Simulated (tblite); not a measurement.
Run record: tight-binding relaxation, `O=C1c2ccccc2-c2c(F)cccc21`.

Computed with GFN2-xTB geometry optimisation, gas phase (tblite 0.8.0). Start geometry: from a force field or distance geometry. A driver script takes a list of jobs; this job's settings line and coordinates (Å) are shown.

Input:
```
{"job": {"kind": "relax", "xc": "GFN2-xTB", "basis": "xTB"}, "charge": 0, "multiplicity": 1}
O     -0.109200     3.044100     0.388800
C     -0.100900     1.808400     0.218200
C      1.128800     0.963600     0.216600
C      2.461500     1.312400     0.354500
C      3.451400     0.328700     0.320000
C      3.048300    -0.976000     0.106900
C      1.712500    -1.323600    -0.045600
C      0.737700    -0.338900     0.014800
C     -0.710400    -0.403300    -0.109300
C     -1.581400    -1.472900    -0.314500
F     -1.122200    -2.746800    -0.452100
C     -2.938500    -1.240400    -0.392900
C     -3.480400     0.041500    -0.258900
C     -2.598600     1.108700    -0.062700
C     -1.240600     0.896900     0.020000
H      2.698800     2.336700     0.529600
H      4.509900     0.577000     0.430700
H      3.792700    -1.780300     0.062600
H      1.419500    -2.373400    -0.196800
H     -3.613800    -2.072300    -0.552000
H     -4.539700     0.206400    -0.326900
H     -2.935800     2.122800     0.048200
```

Output:
```
step      E/eV     max force
  0   -1093.42331    3.209
  1   -1093.49203    3.523
  2   -1093.57572    0.493
  3   -1093.59148    0.330
  4   -1093.60889    0.251
  5   -1093.61613    0.180
  6   -1093.61930    0.101
  7   -1093.62149    0.114
  8   -1093.62271    0.072
  9   -1093.62348    0.059
 10   -1093.62382    0.042
 11   -1093.62398    0.026
 12   -1093.62409    0.027
 13   -1093.62418    0.026
 14   -1093.62425    0.024
 15   -1093.62431    0.021
 16   -1093.62436    0.020
 17   -1093.62440    0.014
 18   -1093.62442    0.013
 19   -1093.62444    0.014
 20   -1093.62447    0.013
 21   -1093.62449    0.011
 22   -1093.62451    0.010
```

«max force» is the largest atomic force in eV/Å.

**Question.** From which step on does the largest force stay under 0.1 eV/Å, and how much energy is left to gain from there?

**Answer.** From step 8 (0.072 eV/Å), 1.8 meV above the end.

Summary of the converged run: energy lowered by 4.6 kcal/mol over 22 steps; largest atomic force 0.010 eV/Å at the end.

**Question.** Give the final coordinates.

**Answer.** 0.032 Å rms from the input after alignment:
```
atom  x, y, z in Å
O1    -0.1624    3.0240    0.3800
C2    -0.0928    1.8275    0.2306
C3     1.1230    0.9742    0.2150
C4     2.4475    1.3292    0.3670
C5     3.4094    0.3251    0.3109
C6     3.0444   -0.9951    0.1078
C7     1.7096   -1.3608   -0.0459
C8     0.7537   -0.3684    0.0095
C9    -0.7016   -0.4267   -0.1125
C10   -1.5804   -1.4698   -0.3172
F11   -1.1305   -2.7343   -0.4479
C12   -2.9491   -1.2338   -0.3916
C13   -3.4385    0.0530   -0.2611
C14   -2.5747    1.1250   -0.0546
C15   -1.2210    0.8743    0.0171
H16    2.7210    2.3614    0.5249
H17    4.4526    0.5786    0.4268
H18    3.8074   -1.7584    0.0670
H19    1.4336   -2.3921   -0.2035
H20   -3.6132   -2.0692   -0.5516
H21   -4.5025    0.2229   -0.3203
H22   -2.9461    2.1326    0.0485
```

Hardware: one thread, Arm Neoverse N1 (aarch64), no GPU, shared host with 64 logical CPUs at a one-minute load of 27. Cost: 0.39 s wall.
Labels such as C1 count atoms from 1, the log's own numbers from 0.
